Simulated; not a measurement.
Values are calculated unless marked as measured or tabulated.
Isoelectronic series with 5 electrons, all held in the configuration [He] 2s2 2p1, which need not be the ground one along the series. Code: a radial shooting solver on a logarithmic mesh with Libxc functionals. Model: scalar-relativistic Kohn-Sham, SCAN, spin-polarised, spherical densities, finite nucleus; open shells are filled with parallel spins first (spin-orbit coupling, left out, can overturn this in heavy ions); meta-GGA in the generalised Kohn-Sham scheme; Fermi nuclear charge, rms radius of each element as measured or else 0.836 A^(1/3) + 0.57 fm. Total energies (hartree) and mean radii <r> (bohr):

\begin{tabular}{lrrrr}
ion & E (hartree) & 2p up & 2s down & 2s up \\ \hline
Se29+ & -1535.39987 & 0.1565 & 0.1830 & 0.1824 \\
Ru39+ & -2629.71801 & 0.1179 & 0.1376 & 0.1372 \\
In44+ & -3296.43253 & 0.1048 & 0.1219 & 0.1216 \\
Pr54+ & -4886.0724 & 0.08530 & 0.09842 & 0.09823 \\
Gd59+ & -5817.8036 & 0.07788 & 0.08936 & 0.08921 \\
Tm64+ & -6848.2128 & 0.07154 & 0.08154 & 0.08142 \\
W69+ & -7984.0738 & 0.06604 & 0.07470 & 0.07460 \\
Au74+ & -9233.7263 & 0.06124 & 0.06865 & 0.06856 \\
Po79+ & -10607.0515 & 0.05699 & 0.06323 & 0.06316 \\
Ac84+ & -12116.3461 & 0.05321 & 0.05832 & 0.05826 \\
Pu89+ & -13776.0564 & 0.04981 & 0.05384 & 0.05379 \\
Es94+ & -15607.0676 & 0.04674 & 0.04971 & 0.04967 \\
\end{tabular}

Timing: 12 timed runs behind this took 0.1 to 0.21 s of wall time each (median 0.11 s), on one thread (processor not recorded).
